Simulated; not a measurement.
Reaction (cleavage of the B–Si bond): `C=C[SiH2]BF` + H₂Se → `FB[SeH]` + `C=C[SiH3]`

Calculated with an electronic-structure code (gas phase, PBE0-D4/def2-TZVP geometries, no zero-point term in ΔE). CCSD(T)/CBS adds triple-zeta CCSD(T) − MP2 to the extrapolated MP2 energy (def2 sets, frozen cores). Functionals use def2-TZVPP. For Se outer-core shells are correlated without core-valence functions, which leaves a few kJ/mol of doubt a bond. Scalar relativity is left out up to krypton. One conformer a species, not always the lowest.

Q: Is it downhill or uphill in electronic energy at CCSD(T)/CBS, and by how much? (Estimate.)

A: Computed: Downhill: ΔE = -103.5 kJ/mol.

Q: What do these levels give: r2SCANh-D4, BHLYP-D4, ωB97X-V, r2SCAN, BHLYP, CAM-B3LYP, MP2/def2-SVP, HF/def2-TZVPP, MP2/def2-TZVPP, SCS-MP2/def2-TZVPP, MP2/def2-QZVPP, HF/CBS(def2)? (Estimate.)

A: Computed: r2SCANh-D4 -105.8, BHLYP-D4 -101.9, ωB97X-V -98.4, r2SCAN -106.5, BHLYP -103.6, CAM-B3LYP -101.3, MP2/def2-SVP -111.9, HF/def2-TZVPP -103.8, MP2/def2-TZVPP -112.7, SCS-MP2/def2-TZVPP -108.9, MP2/def2-QZVPP -112.7, HF/CBS(def2) -103.3 kJ/mol.

Largest T1 diagnostic among the species: 0.014.

Leaving LDA and LC-ωPBE aside and taking each functional with its dispersion term where it has one, the values, not all of them listed here, spread over 8.0 kJ/mol, from PBE-QIDH to ωB97X-V.

Wall times of runs on species here (3 to 11 atoms): CCSD(T)/def2-SVP single point (4 runs), 0.51 to 4.2 s each; PBE0-D4/def2-TZVPP single point (4 runs), 0.56 to 2.6 s each; MP2/def2-QZVPP single point (3 runs), 8 to 20 s each; PBE0-D4/def2-TZVP vibrational analysis (4 runs), 4.5 s to 2.3 min each. They ran on 2 to 4 threads of AMD EPYC 7R13 or Arm Neoverse V1 (where recorded). Some hosts were shared, and the program was a development build.
